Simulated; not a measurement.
# Ligand exchange: SiH3(SbH2) + SiH3(CN) → SbH(SiH3)2 + HCN

Species: SiH3(SbH2), singlet; SiH3(CN) (silyl cyanide), singlet; SbH(SiH3)2, singlet; HCN (hydrogen cyanide) `C#N`, singlet. The partners trade H for SiH3: Sb–H and C–SiH3 bonds give way to Sb–SiH3 and C–H.

Shapes, held fixed at every level: PBE0-D4/def2-TZVP. Programs: an electronic-structure code. The zero-point and thermal change to 298 K, harmonic and unscaled (PBE0-D4/def2-TZVP), is +7.2 kJ/mol.

| level | kind | ΔH(298 K) (kJ/mol) | less CCSD(T)/def2-TZVPP | core time (sum over the molecules) |
| --- | --- | --- | --- | --- |
| HF/def2-SVP | Hartree–Fock | +18.3 | +10.3 | – |
| r2SCAN-D4/def2-TZVPP | meta-GGA | +5.1 | -2.9 | 56 s |
| B3LYP-D4/def2-TZVPP | global hybrid | +6.8 | -1.2 | 55 s |
| BHLYP-D4/def2-TZVPP | global hybrid | +7.2 | -0.8 | 39 s |
| PBE0-D4/def2-TZVPP | global hybrid | -1.8 | -9.8 | 38 s |
| r2SCAN0-D4/def2-TZVPP | global hybrid | +3.2 | -4.8 | 56 s |
| CCSD/def2-SVP | coupled cluster or CI | +8.6 | +0.6 | – |
| CCSD(T)/def2-TZVPP | coupled cluster or CI | +8.0 | 0.0 | 14 min |

The highest level, CCSD(T)/def2-TZVPP, gives ΔH(298 K) = +8.0 kJ/mol; the levels span -1.8 to +18.3. They disagree on the sign: 7 of 8 are positive. The column of differences is taken from that level and isn't an error. No measured value is set beside it here. For atoms past krypton def2 sets carry core potentials with scalar relativity. Outer-core shells of Sb are correlated in most correlated rows, in sets that cover them unevenly. Core time is wall time times threads, on shared x86 and Arm servers, and rough.

Cost: 32 timed runs behind this (inputs of 3 to 10 atoms) took 0.25 s to 2.1 min of wall time each (median 2.7 s), on 2 to 4 threads of Arm Neoverse V1 or Arm Neoverse V2 (where recorded). Among them: CCSD(T)/def2-SVP single point (4 runs), 0.25 to 3.4 s each; PBE0-D4/def2-TZVP vibrational analysis (4 runs), 3.6 s to 2.1 min each. This isn't a like-for-like benchmark. Some hosts were shared with other jobs. The program was a development build.
